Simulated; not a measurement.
Consider the hydrogenolysis of a Ge–C bond: `[CH3][GeH]([SH])[Cl]` + H₂ → `[SH][GeH2][Cl]` + CH₄.

Program: an electronic-structure code. Geometries: PBE0-D4/def2-TZVP. ΔE: electronic, gas phase. CCSD(T)/CBS adds triple-zeta CCSD(T) − MP2 to the extrapolated MP2 energy (def2 sets, frozen cores). This one scheme is used for every species. DFT in def2-TZVPP. For Ge outer-core shells are correlated without core-valence functions, which leaves a few kJ/mol of doubt a bond. Scalar relativity is left out up to krypton. Each species was taken in one conformer, which may not be the lowest.

| level | ΔE (kJ/mol) |
| --- | --- |
| BHLYP-D4 | -31.2 |
| B2PLYP | -30.1 |
| revPBE | -32.4 |
| SCS-MP2/def2-QZVPP | -22.2 |

Problem. What does CCSD(T)/CBS give? (An estimate is asked.)

Solution. Computed: -21.7 kJ/mol. The listed levels differ from it by -9.5, -8.4, -10.7, -0.5 kJ/mol.

Largest T1 diagnostic among the species: 0.010.

In def2-TZVPP, CCSD(T) changes the Hartree–Fock value by +24.6 kJ/mol (the triples alone add +4.4 kJ/mol) and MP2 changes it by +31.6 kJ/mol. At CCSD(T), def2-SVP lies −16.5 kJ/mol from the extrapolated value and def2-TZVPP −1.1 kJ/mol. Leaving LDA and LC-ωPBE aside and taking each functional with its dispersion term where it has one, the values, not all of them listed here, spread over 15.3 kJ/mol, from B97M-V to revPBE-D4. LDA lies +4.1 kJ/mol from PBE without D4.

CCSD(T)/CBS has its own doubt, a few kJ/mol and more with outer-core shells, so smaller differences from it don't rank the levels.

Wall-clock times of runs on species here (2 to 9 atoms): revPBE-D4/def2-TZVPP single point (4 runs), 0.1 to 3 s each on 2 threads; PBE0-D4/def2-TZVP vibrational analysis (4 runs), 0.15 to 61 s each on 2 threads, plus one NVIDIA H100 GPU for one of the runs. The processor was AMD EPYC 7R13 (where recorded). Some hosts and some GPUs were shared with other jobs. The program was a development build.
